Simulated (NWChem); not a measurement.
|  | SMILES | formula | geometry optimised at |
|---|---|---|---|
| A | ClC1CC1 | C3H5Cl | PBE0/def2-SVP |
| B | [SiH3][SiH](Cl)Cl | Si2H4Cl2 | PBE-D3(BJ)/def2-SVP |
| C | [OH][AlH][Br] | AlH2OBr | PBE0/def2-SVP |
| D | [F][GeH]([Cl])[Cl] | GeHCl2F | PBE0/def2-SVP |

**Question.** Rank by static isotropic polarisability, lowest first, as NWChem gives it at PBE/aug-cc-pVDZ. Flexible species stand in one conformer each, which need not be the lowest.

**Answer.** A (51.3 bohr³), C (54.3 bohr³), D (58.5 bohr³), B (89.7 bohr³)
